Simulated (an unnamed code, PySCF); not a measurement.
Stretching the Cd1–H2 bond in CH4Cd (SMILES [CH3][CdH]) (multiplicity 1 held, fragments rigid). Energies count from the point at 1.682 Å.
Geometry at that point (charge 0, multiplicity 1):
```xyz
6

Cd    -0.281    -0.151    -0.041
H     -1.750    -0.942    -0.258
C      1.581     0.851     0.233
H      2.031     0.559     1.183
H      1.433     1.931     0.235
H      2.271     0.595    -0.572
```

R- and RO- levels are restricted; in cc, def2 and unpolarised 6-31G sets they are followed outwards from rest. Unrestricted levels (U-) break spin symmetry where that is lower. Active spaces are followed from a long bond inwards. Of the coupled-cluster curves, these end over 12 kcal/mol above U-CCSD(T), on another limit or by the restricted method's failure: R-CCSD/def2-TZVPP. Curves can end on different states.

Correlated levels freeze the cores. Rows in LANL2DZ carry no dispersion term and start afresh at each structure. LANL2DZ brings its own core potentials from Na on.

Programs: unnamed code; PySCF for LANL2DZ rows. Values without a source in brackets are computed. In def2 rows elements past Kr take small-core potentials, without spin–orbit coupling.

Energies in eV.

```csv
R (Å),U-HF/LANL2DZ,R-r2SCAN/def2-TZVPP,R-CCSD/def2-TZVPP,"FIC-MRCISD+Q on CASSCF(2,2)/def2-TZVPP"
1.346,1.34,1.02,1.07,1.08
1.514,0.31,0.18,0.20,0.20
1.682,0.00,0.00,0.00,0.00
1.851,0.08,0.16,0.15,0.14
2.019,0.36,0.48,0.46,0.45
2.271,0.97,1.06,1.04,1.01
2.524,1.52,1.65,1.62,1.57
2.944,1.97,2.51,2.43,2.32
3.365,2.14,3.16,3.00,2.80
3.870,2.21,3.70,3.39,3.07
4.543,2.23,4.14,3.62,3.18
5.384,2.24,4.40,3.72,3.20
```

Doubts at one or more of the structures used: a spin-contaminated determinant (U-HF/LANL2DZ); a restricted determinant that unrestricted orbitals would lower (R-r2SCAN/def2-TZVPP, R-CCSD/def2-TZVPP); other coupled-cluster roots lie near (R-CCSD/def2-TZVPP); T1 above 0.05 (R-CCSD/def2-TZVPP).
